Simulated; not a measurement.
A set of 12 reactions (ligand exchange), with CCSD(T)/CBS values in kJ/mol:

```csv
reaction,ΔE
`NC(N)=C[SiH3]` + `NBF` → `FBN[SiH3]` + `C=C(N)N`,-27.6
`C[N]([SiH2]Cl)[GeH2][Cl]` + H₂S → `[SH][GeH2][Cl]` + `CN[SiH2]Cl`,-23.1
`NB(F)Br` + HBr → `FB(Br)Br` + NH₃,52.7
`C#CC([SiH3])[SiH3]` + `[AsH3]` → `[SiH3][AsH2]` + `C#CC[SiH3]`,-25.1
`[SiH3][SiH]1BC1` + `[NH2][AlH2]` → `[AlH2][NH][SiH3]` + `B1C[SiH2]1`,-40.1
`[NH2][Al]1[SiH2][S]1` + HBr → `[Br][Al]1[SiH2][S]1` + NH₃,-74.4
`O[P](O)[GeH3]` + H₂Se → `OP(O)[SeH]` + GeH₄,-25.8
`O=C[SiH](Cl)O[SiH3]` + `C[SiH](N)[AlH2]` → `C[SiH]([AlH2])N[SiH3]` + `O=C[SiH](O)Cl`,28.7
`[F][Ge]([F])([Cl])[SeH]` + CH₃OH → `C[O][Ge]([F])([Cl])[SeH]` + H–F,9.4
`[CH3][SnH]([OH])[OH]` + `C=N` → `C=[N][SnH]([CH3])[OH]` + H₂O,28.5
`NC[CH2][GeH3]` + `OC[TeH]` → `[GeH3][O]C[TeH]` + `CCN`,-33.7
`C[O][In]([F])[SH]` + CH₃OH → `C[O][In]([SH])[O]C` + H–F,32.8
```

Program: an electronic-structure code. Geometries: PBE0-D4/def2-TZVP. ΔE: electronic, gas phase. CCSD(T)/CBS is the MP2 limit (def2-TZVPP, def2-QZVPP) plus CCSD(T) − MP2 in def2-TZVPP, frozen cores. This one scheme is used for every species. Functionals use def2-TZVPP. def2 core potentials past Kr. For As, Br, Ge, In, Se, Sn, Te outer-core shells are correlated without core-valence functions, which leaves a few kJ/mol of doubt a bond. Scalar relativity is left out up to krypton. One conformer a species, not always the lowest. Close contacts that the SMILES don't draw, and that count in the energies: H···Al 2.00 Å in `C[SiH]([AlH2])N[SiH3]`.

Task: Give the mean, mean absolute and largest difference (level minus CCSD(T)/CBS, kJ/mol) for: PBE-D4, r2SCAN-D4, PBE0-D4, ωB97X-V, B2PLYP, PBE, r2SCAN, PBE0, MP2/def2-TZVPP, SCS-MP2/def2-TZVPP, CCSD(T)/def2-TZVPP, MP2/def2-QZVPP, SCS-MP2/def2-QZVPP, CCSD/CBS(def2). (Best estimate.)

Result: The calculation gave: 
```
             level  mean  mean absolute  largest
            PBE-D4   1.7            7.6     19.3
         r2SCAN-D4   1.4            6.1     11.6
           PBE0-D4   1.5            6.2     13.3
           ωB97X-V   3.1            4.8     12.2
            B2PLYP   1.6            5.6     11.0
               PBE   2.2            9.4    -20.3
            r2SCAN   1.4            6.7     13.6
              PBE0   1.8            7.9    -18.5
    MP2/def2-TZVPP  -1.2            2.8     -6.3
SCS-MP2/def2-TZVPP   0.2            3.7     -9.8
CCSD(T)/def2-TZVPP   1.2            1.9      3.6
    MP2/def2-QZVPP  -1.8            2.8     -6.3
SCS-MP2/def2-QZVPP  -0.4            3.5     -9.7
    CCSD/CBS(def2)   0.7            2.4      4.9
```

The largest T1 diagnostic in the set is 0.016, for `C[O][In]([F])[SH]` (customary mark 0.02).

CCSD(T)/CBS is a level of theory with its own doubt, and the functionals carry their triple-zeta basis error, so these figures describe this set and don't rank the functionals.

Wall times of runs on species here (2 to 15 atoms): PBE-D4/def2-TZVPP single point (44 runs), 0.2 to 4.6 s each on 2 to 4 threads, plus one NVIDIA H100 GPU for 4 of the runs; r2SCAN-D4/def2-TZVPP single point (44 runs), 0.45 to 7.5 s each on 2 to 4 threads, plus one NVIDIA H100 GPU for 4 of the runs; wB97X-V/def2-TZVPP single point (44 runs), 0.4 to 14 s each on 2 to 4 threads, plus one NVIDIA H100 GPU for 4 of the runs; CCSD(T)/def2-QZVPP single point (12 runs), 0.75 s to 2.8 min each on 2 threads; PBE0-D4/def2-TZVP relaxation (44 runs), 0.6 s to 1.8 min each on 2 to 4 threads, plus one NVIDIA H100 GPU for 4 of the runs; PBE0-D4/def2-TZVP vibrational analysis (35 runs), 0.8 s to 3.4 min each on 2 to 4 threads, plus one NVIDIA H100 GPU for one of the runs. They ran on various AMD EPYC, Arm Neoverse and Intel Xeon processors (where recorded). Some hosts and some GPUs were shared with other jobs. The program was a development build.
